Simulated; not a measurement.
What each rung costs, and what it gives

Saddle point of C₂H₁₀ClNSi, singlet (SiH₃Cl ([SiH3][Cl]) + C₂H₇N (CNC) → C₂H₈ClNSi (CN(C)[SiH2]Cl) + H₂; bonds formed: Si1–N7, H2–H6; bonds broken: Si1–H2, H6–N7), PBE0-D4/def2-TZVP structure:

Si1  (-0.954, 0.707, -0.974)
H2  (-0.576, 2.040, 0.263)
H3  (-0.992, -0.511, -1.852)
H4  (-2.354, 0.861, -0.517)
Cl5  (-0.214, 2.024, -2.398)
H6  (-0.210, 1.135, 0.725)
N7  (0.089, -0.034, 0.375)
C8  (1.515, -0.045, 0.070)
C9  (-0.394, -1.274, 0.963)
H10  (2.085, -0.318, 0.962)
H11  (1.821, 0.954, -0.250)
H12  (1.748, -0.755, -0.730)
H13  (0.197, -1.523, 1.848)
H14  (-1.436, -1.159, 1.263)
H15  (-0.325, -2.103, 0.251)
(Å)

Barriers are electronic and count from the start structure reached by relaxing down the imaginary mode.

Basis: as named in each row; cores frozen in the correlated methods. B3LYP uses VWN-RPA correlation. Extrapolation: Hartree–Fock as exp(−7.88 √X), correlation as X^−2.97.

Times are rough, for one single point on 8 threads of a shared host (Arm Neoverse V2).

The estimate by CCSD(T) at an estimated basis limit (MP2 extrapolated from triple and quadruple zeta, plus CCSD(T) − MP2 in triple zeta) is 46.80 kcal/mol.

| method | basis | time (s) | barrier (kcal/mol) | method less estimate |
| --- | --- | --- | --- | --- |
| HF | STO-3G | under 1 | 87.39 | 40.60 |
| PBE-D4 | STO-3G | under 1 | 52.83 | 6.04 |
| SPW92 | def2-SVP | under 1 | 34.47 | -12.33 |
| B3LYP-D4 | 6-31G | under 1 | 55.11 | 8.32 |
| PBE-D4 | def2-SVP | under 1 | 38.73 | -8.07 |
| PBE0-D4 | def2-SVP | under 1 | 43.07 | -3.72 |
| SPW92 | def2-TZVPP | 1 | 35.46 | -11.34 |
| PBE-D4 | def2-TZVPP | 2 | 39.23 | -7.57 |
| BLYP-D4 | def2-TZVPP | 2 | 41.59 | -5.21 |
| BHLYP-D4 | def2-TZVPP | 2 | 49.34 | 2.55 |
| B3LYP-D4 | def2-TZVPP | 2 | 44.58 | -2.21 |
| PBE0-D4 | def2-TZVPP | 2 | 42.96 | -3.84 |
| CAM-B3LYP-D4 | def2-TZVPP | 2 | 46.27 | -0.53 |
| wB97M-V | def2-SVP | 3 | 45.44 | -1.35 |
| r2SCAN-D4 | def2-TZVPP | 3 | 41.80 | -4.99 |
| r2SCAN0-D4 | def2-TZVPP | 4 | 44.58 | -2.22 |
| B2PLYP | def2-TZVPP | 4 | 46.60 | -0.20 |
| PBE-QIDH | def2-TZVPP | 4 | 45.96 | -0.83 |
| RPA on PBE | def2-TZVPP | 4 | 47.14 | 0.34 |
| CCSD(T) | def2-SVP | 6 | 48.96 | 2.17 |
| wB97X-V | def2-TZVPP | 6 | 46.88 | 0.08 |
| wB97M-V | def2-TZVPP | 6 | 46.19 | -0.61 |
| B97M-V | def2-TZVPP | 8 | 43.13 | -3.66 |
| MP2 | def2-QZVPP | 20 | 45.11 | -1.68 |
| CCSD(T) | def2-TZVPP | 210 | 47.27 | 0.48 |

All methods are single points on the PBE0-D4 structures.

T1 diagnostic: at most 0.011.

Labels in which every atom is bracketed show which atoms are joined, not bond orders.
